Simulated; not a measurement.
The rhodium ion Rh2+, configuration [Kr] 4d7. Calculated with a radial shooting solver on a logarithmic mesh with Libxc functionals: scalar-relativistic Kohn-Sham, PBE, spin-polarised, spherical densities, finite nucleus; open shells are filled with parallel spins first (spin-orbit coupling, left out, can overturn this in heavy ions); Fermi nuclear charge, rms radius 4.4945 fm.

Unscreened Slater integrals over Kohn-Sham orbitals (eV). They are taken over the spin-up orbitals. Empty in this configuration: 5s.

integral,value
"F0(4d,4d)",17.198
"F2(4d,4d)",8.5696
"F4(4d,4d)",5.5898
"F0(4d,4p)",19.433
"F2(4d,4p)",9.5130
"G1(4d,4p)",11.903
"G3(4d,4p)",7.2600
"F0(4d,4s)",20.059
"G2(4d,4s)",8.6520
"F0(4d,5s)",11.121
"G2(4d,5s)",2.0525
"F0(4p,4p)",22.771
"F2(4p,4p)",11.956
"F0(4p,4s)",23.795
"G1(4p,4s)",16.146
"F0(4p,5s)",11.583
"G1(4p,5s)",0.82058
"F0(4s,4s)",24.988
"F0(4s,5s)",11.699
"G0(4s,5s)",0.53696
"F0(5s,5s)",9.2661

Derived for the open shells (J is the average intra-shell exchange parameter used in DFT+U). 4d: Racah B = F2/49 - 5 F4/441 = 0.1115 eV, C = 35 F4/441 = 0.4436 eV, C/B = 3.98, F4/F2 = 0.652, J = (F2 + F4)/14 = 1.011 eV.

Timing: the run behind this needed 0.19 s on one thread (processor not recorded).
